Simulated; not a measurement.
C3H5N, SMILES `C=C[C]N` (charge 0, multiplicity 3).

Cartesian coordinates (Å):
SMILES: [C](N)C=C
```xyz
9

C      1.4057     0.4582     0.2843
C      0.6790    -0.7007     0.1230
C     -0.6938    -0.7726     0.0950
N     -1.6147     0.2364     0.2145
H      0.9040     1.4108     0.4010
H      2.4878     0.4409     0.2980
H      1.2148    -1.6394     0.0084
H     -2.1855     0.3860    -0.6077
H     -2.1972     0.1804     1.0402
```
Charge 0, spin multiplicity 3.

Q: Give the CASSCF energy and the corrected energy for frozen-core SC-NEVPT2@CASSCF(2e,2o)/cc-pVTZ // PBE0-D3(BJ)/def2-TZVP run with an electronic-structure code.

A: 
The CASSCF energy is -170.9030 Ha, the same as the ROHF energy, since a triplet with two electrons in two orbitals is a single configuration with both orbitals singly occupied. The corrected energy is -171.5635 Ha.
